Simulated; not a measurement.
Se4+, configuration [Ar] 3d10 4s2 (the NIST ground configuration).

Calculated with a radial shooting solver on a logarithmic mesh with Libxc functionals: scalar-relativistic Kohn-Sham, LDA (Slater exchange, VWN5 correlation), spin-unpolarised, spherical densities, finite nucleus; Fermi nuclear charge, rms radius 4.14 fm.

Energy parts (hartree):
| part | energy |
|---|---|
| total | -2422.91623 |
| kinetic | 2471.66359 |
| electron-nucleus | -5787.66232 |
| Hartree | 976.23485 |
| exchange-correlation | -83.15235 |

Orbitals (lengths in bohr, moments of r in powers of bohr):
orbital  occ.  eigenvalue (hartree)      <r>   <1/r>
1s          2             -460.7061  0.04414   34.51
2s          2             -60.88416   0.1962   7.620
2p          6             -53.84143   0.1712   7.471
3s          2              -9.70881   0.5746   2.488
3p          6              -7.50407   0.5892   2.339
3d         10              -3.84658   0.6239   2.045
4s          2              -2.28566    1.585  0.8399
4p          0              -1.78259    1.783  0.7378
4d          0              -1.08037    2.353  0.5545
4f          0              -0.59830    3.507  0.3288
5s          0              -0.94792    3.328  0.4044

The highest occupied level is 4s at -62.196 eV. The electron density at the nucleus is 4.01e+04 e/bohr^3 (large components only). The density falls to 0.001 e/bohr^3 at r = 2.92 bohr.

Time and hardware: the run behind this took 1.4 s on one thread (processor not recorded).
